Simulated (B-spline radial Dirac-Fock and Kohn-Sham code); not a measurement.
Bh³⁺: M4-N45N45 lines in intermediate coupling

System: bohrium as Bh³⁺, [Rn] 5f14 6d4 (predicted ground configuration).

Model: Dirac-Fock ΔSCF + Breit + QED. Program: a radial atomic solver. The two-hole levels come from diagonalising the Coulomb interaction among the jj configurations; intensities are independent-particle Coulomb rates. Kinetic energies are from the vacuum level. Correlation and solid-state effects are left out. Open outer shells are spectators and are not coupled to the holes.

```csv
kinetic energy (eV),J,leading jj holes (weight),leading LS term (weight),intensity (%)
2918.9,0,N4N4 (1.00),³P0 (0.55),8.5
2933.5,2,N4N4 (1.00),³F2 (0.64),25.9
3022.9,4,N4N5 (1.00),¹G4 (0.83),28.5
3023.8,1,N4N5 (1.00),³P1 (1.00),8.9
3026.3,2,N4N5 (1.00),³P2 (0.51),13.3
3032.2,3,N4N5 (1.00),³F3 (1.00),14.2
3108.4,0,N5N5 (1.00),¹S0 (0.55),0.1
3120.9,2,N5N5 (1.00),¹D2 (0.48),0.4
3126.1,4,N5N5 (1.00),³F4 (0.83),0.2
```

The strongest line, by its leading LS label ¹G4, lies at 3022.9 eV. The mean weight of the leading component is 1.00 in jj and 0.71 in LS coupling, so jj labels describe these levels better.

Values without a named source are computed, but for edge energies of neutral atoms, which are taken from tables.
